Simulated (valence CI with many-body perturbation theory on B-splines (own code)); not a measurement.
Values are calculated unless marked as measured or tabulated.
## Md96+: input, log and results

Level of theory: relativistic CI+MBPT: three valence electrons over a frozen Dirac-Fock core [He], radial functions for each j: 11 s, 11 p, 10 d, 8 f, 5 g, 2 h, with the one-electron correlation potential Σ1 (screened to all orders), the two-electron term Σ2, the three-electron term Σ3, Breit, model QED; selected single and double excitations, second order for the rest, scaled by the run's own slope (own B-spline code, finite nucleus).

Command, and the settings that its task file holds:

```sh
python run_cv.py task.json out
```

```
atom Md  Z=101  mass_number=258  rms_radius_fm=5.8921
core [He]
valence 2s2 2p1
avg = 1
basis = M
breit = 1
cap = 32000
capref = 2000
cscale = 1
de = 0.0
dress = 0
eps = 2e-08
extrap = 1
h = 0.27
hh = 1
l2 = 3
lcore = 6
maxit = 60
n2 = 5
natural = 1
nlev = 150
nno = [5, 5, 5, 4, 2, 1]
nroot = 36
nsp = [6, 6, 5, 4, 3, 1]
pt2 = 1
qed = 1
rpa = 1
s1 = 1
s2 = 1
s3 = 1
screen = 1
tol = 2e-05
whole = 1
```

It took 71 s on 1 thread of Arm Neoverse V2 (shared host).

Log. The first blocks belong to the next ion, which gives the ionisation energy. Fields: 2J, parity (1 odd), roots, reference size, generating configurations, candidates as configurations/state functions, variational space P, stored matrix elements, Davidson steps; e2 is the range of second-order energies in hartree. The first line gives the box (bohr), its intervals, the orbitals and the steps of their self-consistent field. Window is the range of levels sought, series limit the energy at which the first omitted orbital would enter, core excitation an estimate of the first excitation out of the core, left out the lowest levels not solved, and shifts from estimates the range by which levels moved from their first estimate, all in cm⁻¹.

```
rmax 1.5 intervals 54 orbitals 83 references ['2s2 2p', '2s 2p2', '2p3'] scf 2 t 0.4
2J=0 par=0 roots 2 ref 20 generators 2 cand 396/396 P 378/378 nnz 0 it 0
2J=0 par=0 roots 2 ref 20 generators 2 cand 38/38 P 394/394 nnz 0 it 0
   second order: generators 3 cand 22/22 e2 -0.00000 -0.00000
2J=0 par=1 roots 2 ref 17 generators 2 cand 344/344 P 320/320 nnz 0 it 0
2J=0 par=1 roots 2 ref 17 generators 2 cand 41/41 P 339/339 nnz 0 it 0
   second order: generators 3 cand 22/22 e2 -0.00000 -0.00000
2J=2 par=1 roots 2 ref 40 generators 2 cand 922/922 P 762/762 nnz 0 it 0
2J=2 par=1 roots 2 ref 40 generators 2 cand 200/200 P 847/847 nnz 0 it 0
   second order: generators 2 cand 115/115 e2 -0.00000 -0.00000
reference levels 1013, estimated 738, window 280197931 1/cm; series limit 300665084, core excitation 968026042
2J=1 par=1 roots 26 ref 80 generators 22 cand 11813/17371 P 4858/7167 nnz 4.3e+06 it 4
2J=1 par=1 roots 26 ref 80 generators 22 cand 10467/15324 P 9680/14796 nnz 1.6e+07 it 5
   second order: generators 30 cand 5645/7695 e2 -0.00001 -0.00000
2J=1 par=0 roots 27 ref 82 generators 23 cand 11833/17398 P 4832/7169 nnz 4.3e+06 it 4
2J=1 par=0 roots 27 ref 82 generators 23 cand 10514/15351 P 9750/15052 nnz 1.6e+07 it 5
   second order: generators 31 cand 5596/7468 e2 -0.00001 -0.00000
2J=3 par=1 roots 34 ref 122 generators 27 cand 19702/42535 P 3668/7223 nnz 5.1e+06 it 5
2J=3 par=1 roots 34 ref 122 generators 27 cand 18696/40472 P 11476/25166 nnz 4.6e+07 it 6
   second order: generators 38 cand 10888/22529 e2 -0.00002 -0.00000
2J=3 par=0 roots 32 ref 120 generators 24 cand 19684/42478 P 3629/7223 nnz 5.1e+06 it 4
2J=3 par=0 roots 32 ref 120 generators 24 cand 18660/40415 P 11453/25252 nnz 4.6e+07 it 7
   second order: generators 36 cand 10836/22386 e2 -0.00002 -0.00000
2J=5 par=0 roots 26 ref 121 generators 22 cand 20853/57123 P 3466/7225 nnz 5.1e+06 it 4
2J=5 par=0 roots 26 ref 121 generators 22 cand 19938/55059 P 10942/27736 nnz 5.7e+07 it 5
   second order: generators 32 cand 12462/34548 e2 -0.00002 -0.00000
2J=5 par=1 roots 24 ref 116 generators 19 cand 19732/53551 P 3449/7215 nnz 5e+06 it 5
2J=5 par=1 roots 24 ref 116 generators 19 cand 18851/51491 P 10521/26497 nnz 5.3e+07 it 7
   second order: generators 28 cand 11779/32209 e2 -0.00003 -0.00000
2J=7 par=1 roots 15 ref 92 generators 14 cand 16329/50297 P 3416/7182 nnz 4.6e+06 it 4
...
2J=11 par=1 roots 2 ref 29 generators 3 cand 3450/10491 P 2156/5625 nnz 4.9e+06 it 4
   second order: generators 5 cand 4048/11437 e2 -0.00001 -0.00000
2J=11 par=0 roots 1 ref 26 generators 1 cand 2631/7542 P 1409/3236 nnz 1.4e+06 it 4
2J=11 par=0 roots 1 ref 26 generators 1 cand 2447/6831 P 1459/3475 nnz 1.7e+06 it 3
   second order: generators 1 cand 2397/6592 e2 -0.00000 -0.00000
2J=13 par=0 roots 1 ref 10 generators 1 cand 2061/6081 P 1514/3579 nnz 2.5e+06 it 4
2J=13 par=0 roots 1 ref 10 generators 1 cand 1749/5012 P 1639/4124 nnz 3.7e+06 it 4
   second order: generators 2 cand 2197/5595 e2 -0.00000 -0.00000
left out: unestimated 311309975, estimated 294743815, shifts from estimates -18 to 33
operators 0.2
```

The Davidson iterations converged.

No measured spectrum was set against this ion. As an estimate, large intervals hold to a few tenths of a per cent, small ones and those within an open d or f shell to about a per cent.

| Quantity | Value |
| --- | --- |
| Valence energy | -4508.436 hartree |
| Ionisation energy | 40133 eV (NIST: 40100 ± 400 eV (theoretical)) |
| Reference configurations for the orbitals | 2s2 2p, 2s 2p2, 2p3 |
| Radial orbitals | 83 |
| Box radius | 1.54 bohr |
| Largest variational space | 27736 |
| Lowest levels | (2s^2 2p1/2) J=1/2 0.0, (2s 2p1/2^2) J=1/2 35.2, (2s^2 2p3/2) J=3/2 480.7, (2s 2p1/2 2p3/2) J=3/2 [a] 505.3, (2s 2p1/2 2p3/2) J=5/2 508.3, (2s 2p1/2 2p3/2) J=3/2 [b] 517.5, (2s 2p1/2 2p3/2) J=1/2 517.7, (2p1/2^2 2p3/2) J=3/2 553.1, (2s 2p3/2^2) J=5/2 987.7, (2s 2p3/2^2) J=1/2 1000.4, (2s 2p3/2^2) J=3/2 1000.5, (2p1/2 2p3/2^2) J=3/2 1027.7, (2p1/2 2p3/2^2) J=5/2 1028.9, (2p1/2 2p3/2^2) J=1/2 1036.1 Ry |

Levels are named by their leading jj configuration (3d3/2^4 stands for four electrons in 3d with j = 3/2), which in mixed levels can hold well under half, so a name can repeat and another be missing. Letters in brackets count levels of one name in rising energy.
